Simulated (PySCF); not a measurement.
Intended: H$_{3}$Al (SMILES [AlH3]), singlet, geometry from GFN2-xTB (such geometries of metal compounds can be far from the true shape), PySCF with MP2/3-21G.

PySCF was given this input:
```python
from pyscf import gto, scf, mp

mol = gto.Mole()
mol.atom = '''
    Al   -0.00000000   -0.00000000   -0.00000000
    H     0.64279377   -0.45514932    1.33855567
    H    -0.27575805    1.50677855   -0.25622634
    H    -0.36703572   -1.05162922   -1.08232933
'''
mol.basis = '3-21g'
mol.verbose = 4
mol.charge = 1
mol.build()

mf = scf.RHF(mol)
mf.kernel()

pt = mp.MP2(mf)
pt.kernel()
print('E(MP2) = %.10f' % pt.e_tot)
mf.analyze()
```

What the program printed (banner, timings and long lists left out):

```
Traceback (most recent call last):
  File "input.py", line 13, in <module>
  File "site-packages/pyscf/gto/mole.py", line 2604, in build
  File "site-packages/pyscf/gto/mole.py", line 2392, in nelec
RuntimeError: Electron number 15 and spin 0 are not consistent
Note mol.spin = 2S = Nalpha - Nbeta, not 2S+1
```

Problem. Diagnose this run.

Solution. The charge was typed as 1. The program stops before any SCF cycle: `RuntimeError: Electron number 15 and spin 0 are not consistent`. Mend: charge=0.
```diff
 mol.basis = '3-21g'
-mol.charge = 1
 mol.build()
```
The mended run converges to -242.32802 Eh.
